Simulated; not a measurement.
CH7NSi2 (`N=C([SiH3])[SiH3]`). The species carries charge 0 and has multiplicity 1.

```csv
atom,x (Å),y (Å),z (Å)
N1,-1.433,1.062,-0.390
C2,-0.449,0.292,-0.119
Si3,1.308,0.945,0.189
Si4,-0.835,-1.564,-0.037
H5,-1.152,2.048,-0.417
H6,1.260,2.426,0.051
H7,2.255,0.367,-0.801
H8,1.769,0.570,1.552
H9,-0.470,-2.070,1.315
H10,-2.271,-1.800,-0.315
H11,0.018,-2.275,-1.028
```

Q: List the harmonic frequencies (cm⁻¹, unscaled) at PBE0-D4/def2-TZVP. (An estimate is asked.)

A: the program gave: 25, 102, 161, 276, 301, 466, 522, 543, 677, 722, 856, 913, 923, 927, 934, 940, 945, 952, 1319, 1632, 2211, 2217, 2219, 2229, 2230, 2258, 3367.

Q: Is this a minimum?

A: Yes, all 27 modes are real.

Q: Give the ideal-gas thermochemistry at 298.15 K and 1 bar (rigid rotor, harmonic oscillator; point group Cs, symmetry number 1).

A: Zero-point energy 184.6 kJ/mol; H(298) − E = 206.1 kJ/mol; entropy 354.2 J/(mol·K), of which translation 164.9, rotation 111.3, vibration 78.1; G(298) − E = 100.5 kJ/mol. Modes under 100 cm⁻¹ are hindered rotations or soft bends, so the harmonic entropy is rough.

Q: Rotational constants (cm⁻¹)?

A: 0.2226, 0.08977, 0.06693.

Wall times of runs on this molecule (11 atoms): PBE0-D4/def2-TZVP relaxation, 37 s; PBE0-D4/def2-TZVP vibrational analysis, 3.5 min. They ran on 2 threads of Arm Neoverse V1. The hosts were shared with other jobs. The program was a development build.
